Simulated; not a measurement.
Reactions of C$_{3}$H$_{7}$NSi (`C=C=C(N)[SiH3]`).

Isolated molecules relaxed with PBE0-D4/def2-TZVP; ΔE leaves out vibrations. CBS: MP2 limit from def2 TZ/QZ plus the TZ coupled-cluster correction, frozen cores. This one scheme is used for every species, atoms too. For atomizations the MP2-based limit and the directly extrapolated one differ by several kJ/mol either way, and by 10 to 25 for some Ge, Se and Sn compounds, so smaller differences from it don't rank the levels. Functionals use def2-TZVPP. B3LYP here is the variant with VWN-RPA as its local correlation; programs differ in this. No spin–orbit coupling; open shells (•) take unrestricted orbitals. Spin–orbit coupling would lower the free atoms: a little for C, Si. One conformer a species, not always the lowest.

```csv
reaction,CCSD(T)/CBS(def2) (eV)
`C=C=C(N)[SiH3]` + H₂O → `C=C=C(O)[SiH3]` + NH₃,0.22
`C=C=C(N)[SiH3]` → `C=C=CN` + `[SiH2]`,2.51
`C=C=C(N)[SiH3]` + H–F → `C=C=C(N)F` + SiH₄,?
`C=C=C(N)[SiH3]` + HCl → `C=C=C([SiH3])Cl` + NH₃,?
`C=C=C(N)[SiH3]` → `CC[SiH2]C#N`,-2.04
`C=C=C(N)[SiH3]` → `C[SiH](C)C#N`,?
`C=C=C(N)[SiH3]` + H₂ → `C=C=CN` + SiH₄,-0.14
`C=C=C(N)[SiH3]` → `NC1=C[SiH2]C1`,-1.17
`C=C=C(N)[SiH3]` → 3 C• + 7 H• + N• + Si•,46.93
`C=C=C(N)[SiH3]` → `CC([SiH3])=C=N`,-0.59
```

(1) Fill in the missing values. (Best estimate.)

Largest T1 diagnostic: 0.014, for `[SiH2]`.

Answers

(1) The calculation gave: `C=C=C(N)[SiH3]` + H–F → `C=C=C(N)F` + SiH₄: +0.91 eV; `C=C=C(N)[SiH3]` + HCl → `C=C=C([SiH3])Cl` + NH₃: -0.03 eV; `C=C=C(N)[SiH3]` → `C[SiH](C)C#N`: -2.65 eV.

Wall times of runs on species here (2 to 12 atoms): PBE0-D4/def2-TZVPP single point (16 runs), 0.05 to 3.1 s each; PBE0-D4/def2-TZVP relaxation (16 runs), 0.15 to 52 s each; PBE0-D4/def2-TZVP vibrational analysis (14 runs), 0.15 s to 2.8 min each; CCSD(T)/def2-TZVPP single point (16 runs), 0.1 s to 2.5 min each. They ran on 2 to 4 threads of various AMD EPYC and Arm Neoverse processors (where recorded). Some hosts were shared with other jobs. The program was a development build.
